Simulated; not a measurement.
Reactions of `CCCCCC`.

Program: an electronic-structure code. Geometries: PBE0-D4/def2-TZVP. ΔE: electronic, gas phase. CCSD(T)/CBS adds triple-zeta CCSD(T) − MP2 to the extrapolated MP2 energy (def2 sets, frozen cores). This one scheme is used for every species, atoms too. Functionals use def2-TZVPP. No spin–orbit coupling; open shells (•) take unrestricted orbitals. Spin–orbit coupling would lower the free atoms: a little for C. Elements past krypton have def2 core potentials. Bonds to Br, Cd are less sure, by a few kJ/mol each and by 10 to 20 or more in all where they break to atoms, as the def2 sets lack core-valence functions. Scalar relativity is left out up to krypton. Each species was taken in one conformer, which may not be the lowest.

```csv
reaction,CCSD(T)/CBS(def2) (eV)
`CCCCCC` + NH₃ → `CCCCN` + ethane,?
`CCCCCC` + H₂S → `CCCCS` + ethane,0.05
`CCCCCC` + CH₃OH → `CCCCOC` + ethane,0.25
`CCCCCC` → 6 C• + 14 H•,81.91
`CCCCCC` + `[OH][Cd][F]` → `C[O][Cd][F]` + `CCCCC`,?
`CCCCCC` + `C=CCCC` → `C=CCCCCCCCC` + CH₄,0.02
`CCCCCC` + `CCBr` → `CCCCCCCBr` + CH₄,-0.15
`CCCCCC` + `FCN[SiH3]` → `CN([SiH3])CF` + `CCCCC`,?
`CCCCCC` → `CCCCC` + `[CH2]` (triplet),4.49
`CCCCCC` + `CCCCCS` → `CCCCCCCCCCS` + CH₄,-0.09
```

(1) Fill in the missing values. (Best estimate.)

Largest T1 diagnostic: 0.018, for `C[O][Cd][F]`.

## Answers

(1) The calculation gave: `CCCCCC` + NH₃ → `CCCCN` + ethane: +0.36 eV; `CCCCCC` + `[OH][Cd][F]` → `C[O][Cd][F]` + `CCCCC`: +0.68 eV; `CCCCCC` + `FCN[SiH3]` → `CN([SiH3])CF` + `CCCCC`: +0.28 eV.

Wall-clock times of runs on species here (3 to 33 atoms): PBE0-D4/def2-TZVPP single point (21 runs), 0.25 to 15 s each on 2 to 11 threads, plus one NVIDIA H100 GPU for 7 of the runs; CCSD(T)/def2-TZVPP single point (21 runs), 0.3 s to 18 min each on 2 to 11 threads, plus one NVIDIA H100 GPU for 8 of the runs. They ran on various AMD EPYC, Arm Neoverse and Intel Xeon processors (where recorded). Some hosts and some GPUs were shared, and the program was a development build.
